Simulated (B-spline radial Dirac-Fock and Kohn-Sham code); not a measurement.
Model: a relativistic independent-particle model: LDA orbitals of the hole state, radiative multipoles to third order, Auger rates from the Coulomb interaction with a continuum orbital, Dirac-Fock energies. Program: a radial finite-basis atomic code. Free neutral atoms.

Task: Order these holes by fluorescence yield, smallest first.
A. La M4 (3d3/2)
B. Es L2 (2p1/2)
C. Mo L3 (2p3/2)
D. Cf M5 (3d5/2)
E. Gd L3 (2p3/2)

Result: A (0.000596), C (0.0374), D (0.0578), E (0.166), B (0.511).

Values without a named source are computed, but for edge energies of neutral atoms, which are taken from tables.
